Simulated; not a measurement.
Start from `[CH3][SnH]([F])[SiH3]` and change one atom or group to get `C=[CH][SnH]([CH3])[F]`.

PBE0-D4/def2-TZVP geometries, multiplicity 1. Each molecule was computed in one conformer, which needn't be the lowest.

Elements past krypton have def2 core potentials.

```json
{"property": "HOMO–LUMO gap (B3LYP/def2-TZVPP) / eV", "`[CH3][SnH]([F])[SiH3]`": "6.80"}
{"property": "LUMO energy (B3LYP/def2-TZVPP) / eV", "`[CH3][SnH]([F])[SiH3]`": "-0.95"}
{"property": "LUMO energy (PBE0/def2-TZVPP) / eV", "`[CH3][SnH]([F])[SiH3]`": "-0.74"}
{"property": "HOMO–LUMO gap (ωB97M-V/def2-TZVPP) / eV", "`[CH3][SnH]([F])[SiH3]`": "10.85"}
{"property": "size of the dipole moment (B3LYP/def2-TZVPP) / D", "`[CH3][SnH]([F])[SiH3]`": "2.99"}
{"property": "HOMO–LUMO gap (PBE/def2-TZVPP) / eV", "`[CH3][SnH]([F])[SiH3]`": "5.30"}
```

What does the change do to each property? (Estimate.)

The calculation gave: 
| property | `C=[CH][SnH]([CH3])[F]` | shift |
| --- | --- | --- |
| HOMO–LUMO gap (B3LYP/def2-TZVPP) / eV | 6.99 | 0.19 |
| LUMO energy (B3LYP/def2-TZVPP) / eV | -1.06 | -0.11 |
| LUMO energy (PBE0/def2-TZVPP) / eV | -0.83 | -0.09 |
| HOMO–LUMO gap (ωB97M-V/def2-TZVPP) / eV | 11.55 | 0.70 |
| size of the dipole moment (B3LYP/def2-TZVPP) / D | 3.23 | 0.24 |
| HOMO–LUMO gap (PBE/def2-TZVPP) / eV | 5.22 | -0.08 |

With PBE0 the HOMO falls by 0.32 eV and the LUMO falls by 0.09 eV, so the gap widens by about 0.23 eV. PBE moves the HOMO by -0.19 eV and ωB97M-V by -0.51 eV. The zero-point energy changes by 45.5 kJ/mol with +3 modes. Dipoles are sizes alone; their direction can turn.

Positive LUMOs are unbound, so they and the gaps depend on the basis.

B3LYP here is the variant with VWN-RPA as its local correlation; programs differ in this.

Wall-clock times of runs on species here (11 to 12 atoms): PBE0-D4/def2-TZVPP single point (2 runs), 1.4 to 3.1 s each; B97M-V/def2-TZVPP single point (2 runs), 3.3 to 6.5 s each; wB97M-V/def2-TZVPP single point (2 runs), 4.3 to 9.5 s each; PBE0-D4/def2-TZVP relaxation (2 runs), 21 to 41 s each; PBE0-D4/def2-TZVP vibrational analysis (2 runs), 77 s to 2.2 min each. They ran on 4 threads of AMD EPYC 7B13 or AMD EPYC 9R45. The hosts were shared, so the times are rough. The program was a development build.
